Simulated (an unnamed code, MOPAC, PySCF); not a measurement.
Torsion H4–C1–Te2–Br3 in CH3BrTe (SMILES C[Te]Br); at each angle all else is relaxed with GFN2-xTB, and the levels are single points there.
Geometry at 60° (charge 0, multiplicity 1):
```xyz
6

C     -0.693    -0.046     0.013
Te     0.978     1.314    -0.060
Br     2.612    -0.412     0.638
H     -0.814    -0.449     1.012
H     -1.570     0.528    -0.254
H     -0.560    -0.855    -0.695
```

On the grid 0° to 120°, 0° is the highest and 60° the lowest point at MP2/CBS(def2-TZVPP, def2-QZVPP) + ΔCCSD(T)/def2-TZVPP.

Frozen-core correlation. Filled d and f shells under p-block atoms count as core. CBS: X⁻³ extrapolation of the correlation energy, Hartree–Fock from the larger set. Rows in 3-21G carry no dispersion term and start afresh at each structure; the Pople sets are all-electron and without relativity. The state reached by PM6 isn't checked.

Codes used: unnamed code; MOPAC for PM6 (differences of heats of formation); PySCF for 3-21G rows. Each number belongs to the level named beside it. In def2 rows elements past Kr take small-core potentials, without spin–orbit coupling.

```tsv
level	energy at 0° less that at 60° (kJ/mol)
PM6	0.1
HF/def2-QZVPP	5.5
PBE/def2-TZVPP	[?]
B3LYP/3-21G	[?]
MP2/def2-SVP	5.1
SCS-MP2/def2-TZVPP	5.3
CCSD(T)/def2-SVP	4.5
CCSD(T)/def2-TZVPP	4.9
MP2/CBS(def2-TZVPP, def2-QZVPP) + ΔCCSD(T)/def2-TZVPP	4.5
```

### Question
What belongs in the gaps?

### Answer

- PBE/def2-TZVPP, energy at 0° less that at 60° (kJ/mol): 4.1
- B3LYP/3-21G, energy at 0° less that at 60° (kJ/mol): 2.6
